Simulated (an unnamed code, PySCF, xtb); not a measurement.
Torsion H4–C1–B2–Br3 in CH4BBr (SMILES CBBr); at each angle all else is relaxed with GFN2-xTB, and the levels are single points there.
Geometry at 0° (charge 0, multiplicity 1):
```xyz
7

C     -0.7390    -0.0754    -0.0481
B      0.6466     0.5317     0.3657
Br     1.4236     1.9153    -0.6113
H     -1.1843     0.3776    -0.9321
H     -1.4571     0.0132     0.7689
H     -0.6496    -1.1473    -0.2324
H      1.2320     0.1325     1.3009
```

On the grid 0° to 120°, 60° is the highest and 0° the lowest point at MP2/CBS(cc-pVTZ, cc-pVQZ) + ΔCCSD(T)/cc-pVTZ.

Frozen-core correlation. Filled d and f shells under p-block atoms count as core. CBS: X⁻³ extrapolation of the correlation energy, Hartree–Fock from the larger set. Rows in 6-31G*, LANL2DZ carry no dispersion term and start afresh at each structure (6-31G* with six Cartesian d functions); the Pople sets are all-electron and without relativity. LANL2DZ brings its own core potentials from Na on.

Run with the unnamed code; PySCF for 6-31G* rows, LANL2DZ rows, the dispersion terms; xtb for the GFN methods. Values without a source in brackets are computed.

```csv
level,energy at 60° less that at 0° (kcal/mol)
GFN1-xTB,0.24
GFN2-xTB,0.07
PBE-D3(BJ)/def2-TZVPP,?
r2SCAN/def2-TZVPP,0.39
r2SCAN-D3(BJ)/def2-TZVPP,0.38
B3LYP/LANL2DZ,0.25
M06-2X/6-31G*,0.25
SCS-MP2/cc-pVQZ,0.36
"MP2/CBS(cc-pVTZ, cc-pVQZ) + ΔCCSD(T)/cc-pVTZ",0.38
```

Some entries are withheld; supply them.


- PBE-D3(BJ)/def2-TZVPP, energy at 60° less that at 0° (kcal/mol): 0.43
